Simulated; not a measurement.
Values are calculated unless marked as measured or tabulated.
Rg I, 111 electrons, occupied as [Hg] 5f14 6p4 6d10 7s1 7d2 (a chosen configuration; the ground configuration is not known). Level of theory: Dirac Kohn-Sham, OLYP, spin-unpolarised, spherical densities, finite nucleus; open shells fill j = l - 1/2 first; Fermi nuclear charge, rms radius 6.05 fm (estimated from 0.836 A^(1/3) + 0.57 fm) (a radial shooting solver on a logarithmic mesh with Libxc functionals).

Radial electron density D(r) = 4 pi r^2 rho(r):

r (bohr)   D(r) (e/bohr)
0.0006361          43.33
0.0007585          52.46
0.0008972          62.55
0.00107            74.61
0.001276           88.21
0.001509           102.5
0.0018             118.7
0.002129           134.9
0.002538           151.9
0.003003           167.4
0.003581           181.6
0.00427            192.6
0.005051           198.8
0.006023           200.0
0.007124           196.0
0.008496           187.5
0.01013            177.2
0.01198            169.4
0.01429            167.4
0.0169             174.3
0.02016            190.0
0.02404            209.2
0.02843            222.3
0.0339             222.8
0.04011            209.8
0.04782            192.2
0.05657            186.5
0.06746            200.1
0.08044            222.0
0.09516            226.6
0.1135             202.2
0.1342             169.5
0.1601             157.9
0.1909             171.9
0.2258             176.1
0.2692             145.8
0.3185             101.6
0.3798             74.68
0.4492             72.24
0.5357             72.11
0.6388             60.78
0.7556             44.64
0.901              30.67
1.066              22.03
1.271              16.07
1.516              11.51
1.793              7.792
2.138              4.551
2.529              2.321
3.016             0.9879
3.596             0.4308
4.254             0.2828
5.072             0.3060
6                 0.3445
7.155             0.3136
8.464             0.2122
10.09             0.1122
12.03            0.05064
14.24            0.02049
16.98           0.006267
20.08           0.001419
23.95          0.0001880

D(r) has 6 maxima, at r = 0.00574, 0.0313, 0.0900, 0.213, 0.494, 6.20 bohr, and minima at 0.0136, 0.0548, 0.156, 0.421, 4.43 bohr, inside which lie 2.24, 10.54, 30.40, 63.59, 109.25 electrons.

The run behind this took 0.34 s of wall time on one thread (processor not recorded).
